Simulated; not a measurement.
Correlation energies from several functionals, in hartree. Species: Pd [Kr] 4d10; Fr4+ [Hg] 6p3. All-electron calculation, non-relativistic Kohn-Sham, exchange-only B88, spin-polarised, spherical densities, point nucleus. Program: a radial shooting solver on a logarithmic mesh with Libxc functionals. Every spin shell is full or empty, so the densities are truly spherical. Functionals are evaluated on that one density, not self-consistently.

| functional | Pd | Fr4+ |
|---|---|---|
| PW92 | -4.3387 | -8.8826 |
| VWN5 | -4.3577 | -8.9186 |
| PZ | -4.3366 | -8.8896 |
| PW91 | -2.6038 | -5.6091 |
| AM05 | -4.0346 | -8.3866 |
| OP (B88) | -2.2447 | -4.4841 |
| TPSS | -2.4124 | -5.2185 |
| B95 | -2.9191 | -6.5348 |
| Tao-Mo | -2.3257 | -5.1108 |

Of two timed runs behind this, the shorter needed 0.2 s of wall time and the longer 0.28 s, on one thread (processor not recorded).
